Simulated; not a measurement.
A geometry optimisation was started from the structure below. [H9Si4]+ (intended: bonds 9 H–Si, 3 Si–Si), every atom displaced at random, sigma 0.30 A.

```xyz
13

Si     2.9790     0.9869     0.2655
Si     0.5622     0.7667    -0.2746
Si    -0.3258    -1.1613     0.3364
Si    -2.6210    -0.8250    -0.3672
H      4.3053     0.5110     0.7230
H      2.8644     2.1619     0.6067
H      0.3558     2.0367    -0.0959
H      0.6437     1.2336    -1.9256
H      0.7057    -2.0393    -0.6288
H      0.0630    -0.7251     1.7795
H     -3.3742    -1.2702     0.8499
H     -3.0053     0.2492    -0.8038
H     -3.1527    -1.9251    -0.4651
```
Charge +1, spin multiplicity 1.

Describe the outcome of relaxing it with B3LYP (VWN5)/def2-TZVP, restricted.

After 48 energy evaluations the energy has fallen by 164.6 kcal/mol and it rearranges. Against the start: Newly counted as bonds: Si1–H10 (3.70 → 1.67 Å), Si2–H8 (1.72 → 1.47 Å). The end point (C1): minimum.

Final geometry:
```xyz
13

Si     1.8792     0.5128     0.7880
Si     0.8558     1.5136    -1.0493
Si    -0.1582    -0.5658    -0.6461
Si    -2.2914    -0.9514     0.3282
H      3.1219    -0.2646     0.6452
H      1.5176     0.9221     2.1566
H      0.0410     2.6903    -0.7085
H      1.6795     1.5813    -2.2660
H      0.5052    -1.6461    -1.4100
H      0.8109    -0.7719     0.7182
H     -2.4971     0.1461     1.2929
H     -3.2238    -0.8862    -0.8143
H     -2.2406    -2.2803     0.9651
```

On the way the run lingered on a plateau 11.7 kcal/mol above its end. Bonds are judged by distance (1.2 times the sum of covalent radii, 1.32 for bridging hydrogen, 1.5 where pieces are held stiffly; atoms across a flat four-ring of two O, N, S or halogen bridges, and doubly bridged s-block atoms, are not joined).
